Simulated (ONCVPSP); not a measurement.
# PBE ONCV dataset for Ti, scalar-relativistic all-electron reference.

- Element: Ti
- Generator: ONCVPSP 4.0.1
- Type: optimised norm-conserving Vanderbilt (ONCV)
- Functional: PBE
- Relativity: scalar-relativistic
- Frozen core: [Ne]
- Valence charge: 12
- Reference configuration: 3s2 3p6 3d2 4s0.5 (charge +1.5)
- Partial waves: 3s+4s: rc 1.60 bohr, ncon 3, nbas 6, qcut 7 1/bohr, 2 projectors; 3p: rc 0.40 bohr, ncon 3, nbas 7, qcut 18.9 1/bohr, 3 projectors, debl 3.4 Ha; 3d: rc 2.25 bohr, ncon 4, nbas 8, qcut 6.5 1/bohr, 2 projectors, debl 2.9 Ha
- Local potential: polynomial inside 0.30 bohr (lpopt 5, dvloc0 1 Ha)
- Core correction: polynomial model core, fcfact 0.2

**Question.** Does this generation succeed?

**Answer.** No. ONCVPSP 4.0.1 stopped with "ERROR pspot: first pseudo wave function has node, program will stop": the optimised pseudo-wave of the first projector has a node, so the radial equation cannot be inverted for a potential. It happened in the p channel.

Timing: the ONCVPSP run behind this lasted 0.73 s of wall time on one thread (processor not recorded).
